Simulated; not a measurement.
Reaction (ligand exchange at a B–C bond): `BCCCCl` + `C[NH][ZnH]` → `B[N](C)[ZnH]` + `CCCCl`

Gas-phase electronic energies from the program, PBE0-D4/def2-TZVP geometries. CCSD(T)/CBS adds triple-zeta CCSD(T) − MP2 to the extrapolated MP2 energy (def2 sets, frozen cores). Functionals use def2-TZVPP. B3LYP here is the variant with VWN-RPA as its local correlation; programs differ in this. Scalar relativity is left out up to krypton. Each species was taken in one conformer, which may not be the lowest.

| level | ΔE (kJ/mol) | difference from CCSD(T)/CBS |
| --- | --- | --- |
| PBE0-D4 | -163.2 | 1.0 |
| B3LYP-D4 | -165.0 | -0.8 |
| ωB97M-V | -162.9 | 1.3 |
| B2PLYP | -166.3 | -2.1 |
| PBE | -163.1 | 1.1 |
| PBE0 | -162.5 | 1.7 |
| B3LYP | -163.3 | 0.9 |
| HF/def2-TZVPP | -158.7 | 5.5 |
| MP2/def2-TZVPP | -169.7 | -5.5 |
| SCS-MP2/def2-TZVPP | -168.4 | -4.2 |
| CCSD(T)/def2-TZVPP | -169.7 | -5.5 |
| HF/def2-QZVPP | -158.2 | 6.0 |
| MP2/def2-QZVPP | -166.4 | -2.2 |
| SCS-MP2/def2-QZVPP | -165.2 | -1.0 |
| MP2/CBS(def2) | -164.2 | 0.0 |
| CCSD/CBS(def2) | -161.1 | 3.1 |
| CCSD(T)/CBS | -164.2 | 0 |

Largest T1 diagnostic among the species: 0.016.

In def2-TZVPP, CCSD(T) changes the Hartree–Fock value by −11.0 kJ/mol (the triples alone add −3.1 kJ/mol) and MP2 by −11.0 kJ/mol.

Wall times of runs on species here (8 to 13 atoms): PBE0-D4/def2-TZVPP single point (4 runs), 1.6 to 4.2 s each; CCSD(T)/def2-TZVPP single point (2 runs), 3.1 to 7.6 min each. They ran on 2 to 4 threads of various AMD EPYC, Arm Neoverse and Intel Xeon processors. The hosts were shared, so the times are rough. The program was a development build.
